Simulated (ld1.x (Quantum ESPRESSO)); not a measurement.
Pseudopotential generation for Os: RRKJ, PBE, scalar-relativistic.

ld1.x (Quantum ESPRESSO) 7.5 was run on this input:

```
&input
   title='Os', zed=76., rel=1, dft='PBE', iswitch=3,
   config='[Xe] 4f14 5d6 6s1 6p0',
   nld=3, rlderiv=2.45, eminld=-6.0, emaxld=5.0, deld=0.02
 /
 &inputp
   pseudotype=2, tm=.false., lloc=0,
   nlcc=.false.,
   file_pseudopw='Os.UPF', file_wfcaegen='ae.wfc', file_wfcncgen='nc.wfc', file_beta='beta', file_chi='chi'
 /
3
5P  2  1   6.00   0.00  1.15  1.15  0.0
5D  3  2   6.00   0.00  1.55  1.55  0.0
6S  1  0   1.00   0.00  2.25  2.25  0.0
 &test
   configts(1)='5p6 5d6 6s1 6p0'
 /
```

Command:

```bash
ld1.x < Os.in > Os.out
```

The program printed (shortened: banner, matrices, multipoles, cross overlaps and the repeated all-electron block are left out):

```
[... start of the log left out ...]
     Exc  =    -675.913438 Ry,    -337.956719 Ha,   -9196.270814 eV

     normalization and overlap integrals

     s(1S/1S) =  1.000000  <r> =   0.0177  <r2> =    0.0004  r(max) =   0.0110
     s(2S/2S) =  1.000000  <r> =   0.0749  <r2> =    0.0066  r(max) =   0.0636
     s(2P/2P) =  1.000000  <r> =   0.0673  <r2> =    0.0055  r(max) =   0.0520
     s(3S/3S) =  1.000000  <r> =   0.1939  <r2> =    0.0430  r(max) =   0.1794
     s(3P/3P) =  1.000000  <r> =   0.1945  <r2> =    0.0439  r(max) =   0.1772
     s(4S/4S) =  1.000000  <r> =   0.4318  <r2> =    0.2104  r(max) =   0.4042
     s(4P/4P) =  1.000000  <r> =   0.4594  <r2> =    0.2400  r(max) =   0.4250
     s(3D/3D) =  1.000000  <r> =   0.1762  <r2> =    0.0364  r(max) =   0.1450
     s(5S/5S) =  1.000000  <r> =   1.0062  <r2> =    1.1368  r(max) =   0.9110
     s(5P/5P) =  1.000000  <r> =   1.1696  <r2> =    1.5493  r(max) =   1.0323
     s(4D/4D) =  1.000000  <r> =   0.4890  <r2> =    0.2767  r(max) =   0.4357
     s(4F/4F) =  1.000000  <r> =   0.5566  <r2> =    0.3823  r(max) =   0.4042
     s(5D/5D) =  1.000000  <r> =   1.7542  <r2> =    3.6577  r(max) =   1.3590
     s(6S/6S) =  1.000000  <r> =   2.7802  <r2> =    8.7366  r(max) =   2.3852
     s(6P/6P) =  1.000000  <r> =   3.7288  <r2> =   15.8062  r(max) =   3.1401

     ------------------------ End of All-electron run ------------------------

     --------------------- Generating NC pseudopotential ---------------------

      Generating local pot.: lloc=0, matching radius rcloc =   2.2500

      Wfc   5P  rcut= 1.155  Estimated cut-off energy=      131.98 Ry
     l=   1 Node at 0.29947230
      This function has    1 nodes for 0 < r <    1.155

 %%%%%%%%%%%%%%%%%%%%%%%%%%%%%%%%%%%%%%%%%%%%%%%%%%%%%%%%%%%%%%%%%%%%%%%%%%%%%%
     Error in routine compute_phi (1):
     phi has nodes before r_c
 %%%%%%%%%%%%%%%%%%%%%%%%%%%%%%%%%%%%%%%%%%%%%%%%%%%%%%%%%%%%%%%%%%%%%%%%%%%%%%

     stopping ...
```

The run stopped because the RRKJ expansion in Bessel functions gave a pseudo-wave with a node inside its radius.

The run took about 0.12 s on one core of a shared server CPU.
